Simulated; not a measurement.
Input (BLYP/def2-TZVPD):

Input:
```yaml
crystal:
  periodic: [false, false, false]
  atoms:
    - {symbol: Zn, position_ang: [0.00000000, 0.00000000, 0.00000000]}
    - {symbol: Br, position_ang: [-0.00000000, -0.00000000, -2.27035735]}
    - {symbol: Br, position_ang: [0.00000000, 0.00000000, 2.27035735]}
basis:
  gaussian:
    orbitals: def2-TZVPD
hamiltonian:
  xc: {name: BLYP}
total_charge: 1
magnetization: {spin_polarized: true, initial_magnetization: 1}
output: {forces: true}
```

Output:

```
Functional definition: BLYP
integrals: 0.12 GiB planned
1304 factors; their error is unknown
mean field: 0.79 GiB planned
mean field evaluation 1: about -188500.4928 eV, gradient 5.9e1 eV
mean field evaluation 2: about -188454.6648 eV, gradient 1.5e2 eV
mean field evaluation 4: about -188508.5932 eV, gradient 1.2e1 eV
mean field evaluation 8: about -188509.4573 eV, gradient 2.8e0 eV
mean field evaluation 16: about -188509.4643 eV, gradient 6.9e-4 eV
mean field evaluation 32: about -188509.5020 eV, gradient 4.8e-3 eV
mean field evaluation 64: about -188509.1756 eV, gradient 4.9e-1 eV
mean field -188509.46433094 eV, -6927.5950378578 hartree, gradient 4.3e-6 eV, S^2 0.752147; 7 other end points of the search recorded, 0 dependent functions left out
the calculation of the forces begins
reference -188509.46466427 eV, -6927.5950501076 hartree; 50, 49 occupied and 115, 116 virtual orbitals, 1304 factors
Total energy: -188509.46466427 eV, -6927.5950501076 hartree
Atom 0 at     0.000000     0.000000     0.000000 Å, force    -0.000000    -0.000000     0.000000 eV/Å
Atom 1 at    -0.000000    -0.000000    -2.270357 Å, force     0.000000     0.000000    -0.212038 eV/Å
Atom 2 at     0.000000     0.000000     2.270357 Å, force     0.000000     0.000000     0.212038 eV/Å
Dipole moment:    -0.000000     0.000000    -0.000000 e Å
```

The spin state was set by rule; other spins were not relaxed.
